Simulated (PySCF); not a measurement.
Isomers of C2H10N2Si, one conformer each. Level of theory: core-valence-separated Tamm–Dancoff BHandHLYP/aug-pcX-1 (pcseg-1 on H, def2-SVPD on Si) in PySCF, non-relativistic, gas phase, PBE0-D3(BJ)/def2-SVP geometry. Absolute energies from this functional tend to lie a few eV below measured edges; no shift was applied.

P. `CCN[SiH2]N`
Q. `CC[SiH](N)N`

Main lines, eV (oscillator strength):
1. C K: 285.2 (0.010), 285.9 (0.026), 286.0 (0.026), 286.3 (0.018), 286.5 (0.003); N K: 398.9 (0.008), 399.3 (0.016), 399.9 (0.031), 400.1 (0.014), 400.3 (0.023)
2. C K: 285.0 (0.013), 285.3 (0.006), 285.6 (0.025), 285.9 (0.004), 286.1 (0.025); N K: 398.9 (0.017), 399.8 (0.030), 399.9 (0.031), 400.3 (0.016), 400.3 (0.018)
Listed: the first five lines at most of each edge with a tenth or more of its strongest line's intensity; roots within 0.03 eV on the same or equivalent atoms are summed. Only the lowest roots were sought, and the top ones are left out.

**Question.** Which spectrum belongs to which isomer?

**Answer.** 1 = P, 2 = Q.
- P: first C line listed at 285.2 eV, hole on the methyl carbon; first N line listed at 398.9 eV, hole on the silicon-bound nitrogen.
- Q: first C line listed at 285.0 eV, hole on the sp3 carbon bound to silicon; first N line listed at 398.9 eV, hole on the silicon-bound nitrogen.

**Question.** What are the ground-state energies of the isomers at BHandHLYP/aug-pcX-1 (pcseg-1 on H, def2-SVPD on Si), relative to the lowest?

**Answer.** P 57.0, Q 0.0 kJ/mol (electronic energies on these geometries, no dispersion or zero-point terms).

Cost: of two timed runs behind this (inputs of 15 atoms), the shorter took 22 s of wall time and the longer 39 s, on one thread of Arm Neoverse N1 (where recorded). Some hosts were shared, so the times are rough.
